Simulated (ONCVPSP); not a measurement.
What the settings do to the ONCV potential of francium

Base potential:

ONCVPSP 4.0.1 input, shortened (lines: element, Z, core and valence counts, functional; n l f; lmax; l rc ep ncon nbas qcut; lloc lpopt rc5 dvloc0; l nproj debl; icmod fcfact rcfact), PBEsol, scalar-relativistic:

```
  Fr 87.00   13    3  -116133      upf
    1    0    2.00
    2    0    2.00
    2    1    6.00
    3    0    2.00
    3    1    6.00
    3    2   10.00
    4    0    2.00
    4    1    6.00
    4    2   10.00
    4    3   14.00
    5    0    2.00
    5    1    6.00
    5    2   10.00
    6    0    2.00
    6    1    6.00
    7    0    1.00
    2
    0    3.35    0.00    4    7    3.70
    1    2.15    0.00    4    7    4.10
    2    3.20    0.03    4    9    3.00
    4    5    1.60    6.00
    0    2    1.00
    1    2    0.80
    2    2    2.00
    1    0.30    0.00
```

In the d channel the program set the typed energies aside and used 0.050, 2.050 Ha.

Cutoffs, loose and tight: the cutoffs (Ha) at which the residual kinetic energy of the hardest occupied pseudo-wave falls to 1 and 0.1 mHa per electron. They do not see the model core or the augmentation charge, which bear on the density cutoff. Test errors are all-electron minus pseudo excitation energies from the reference, over the configurations 6s2 6p6 7s0; 6s2 6p6 7s0.5; 6s2 6p6 7s0 7p1; 6s2 6p5 7s1. A dash means not determined; rows that change the core or the reference have their own tests.

1 further variants are left out, since the program set their typed debl aside.

| change | outcome | cutoff, loose | cutoff, tight | bound ghosts | GHOST(+) flags above zero | largest test error (meV) |
| --- | --- | --- | --- | --- | --- | --- |
| base | generated, projector energies reset by the program | 9.1 Ha | 27 Ha | none | s | -13 |
| s: rc 3.66 | generated, projector energies reset by the program | 9.1 Ha | 27 Ha | none | s | -13 |
| local potential polynomial inside 1.65 bohr (lpopt 5, dvloc0 6 Ha) | generated, projector energies reset by the program | 9.1 Ha | 27 Ha | none | none | -13 |
| s: qcut 3.6; p: qcut 3.9; d: qcut 2.9 | generated, projector energies reset by the program | 12 Ha | 28 Ha | none | s | -13 |
| core correction polynomial model core, fcfact 0.86 | generated, projector energies reset by the program | 9.1 Ha | 27 Ha | none | s | -13 |
| functional PBE | generated, projector energies reset by the program | 9.1 Ha | 27 Ha | none | s | -13 |
| core [Rn], valence charge 1; reference 7s0.75 7p0.25; waves now 7s: rc 4.00 bohr, ncon 3, nbas 7, qcut 1.5 1/bohr, 2 projectors, debl 2.7 Ha; 7p: rc 4.00 bohr, ncon 4, nbas 8, qcut 2.3 1/bohr, 3 projectors, debl 0.4 Ha; d scattering state at 0.29 Ha: rc 4.00 bohr, ncon 5, nbas 9, qcut 2.1 1/bohr, 2 projectors, debl 0.3 Ha; local potential polynomial inside 3.05 bohr (lpopt 3, dvloc0 0 Ha) | failed: optimize: ERROR ps0norm > uunorm, code will stop | – | – | – | – | – |
| s: nproj 4 | generated, projector energies reset by the program | 9.1 Ha | 27 Ha | none | s | -14 |

Run times: 8 timed runs behind this (1 unconverged or failed) lasted 1.2 to 5.3 s of wall time each (median 4.3 s), on one thread (processor not recorded).
